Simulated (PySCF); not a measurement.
**A series of octahedral complexes of Ni(II)**

All values are computed with PySCF: state-averaged CASSCF of the d shell with SC-NEVPT2, spin-free X2C, triple-zeta basis on the metal and double-zeta on the ligands, mean-field spin-orbit coupling; DFT geometries.

```tsv
complex	point group	M–L / Å	L–M–L / ° (cis)	solvent
[NiF6]4-	Oh	2.08	90	water
[Ni(NCH)6]2+	C2	2.06	90	water
[Ni(NH3)6]2+	S6	2.14	89–91	water
[Ni(H2O)6]2+	C1	2.04–2.06	86–94	water
[Ni(NCS)6]4-	C1	2.06–2.10	89–91	water
[NiCl6]4-	Oh	2.54	90	water
```

Q: What are the ground states and moments?

A: 
| complex | shell | ground state (NEVPT2) | total orbital splitting (CASSCF fit) / cm⁻¹ | μeff(300 K) / μB |
| --- | --- | --- | --- | --- |
| [NiF6]4- | d8 | 3A2g | 5076 | 3.41 |
| [Ni(NCH)6]2+ | d8 | 3B (from 3A2g) | 8619 | 3.17 |
| [Ni(NH3)6]2+ | d8 | 3Ag (from 3A2g) | 8601 | 3.17 |
| [Ni(H2O)6]2+ | d8 | 3A2g-like | 7331 | 3.25 |
| [Ni(NCS)6]4- | d8 | 3A2g-like | 7994 | 3.21 |
| [NiCl6]4- | d8 | 3A2g | 3417 | 3.58 |

In [Ni(NCH)6]2+, [Ni(NH3)6]2+, [Ni(H2O)6]2+, [Ni(NCS)6]4- the symmetry is lower than cubic, so the total splitting isn't 10Dq alone: it holds the effect of the lower symmetry too.

Timing: 6 timed runs behind this (inputs of 7 to 25 atoms) took 13 s to 2.7 min of wall time each (median 33 s), on one thread of various Arm Neoverse and Intel Xeon processors. The hosts were shared with other jobs.
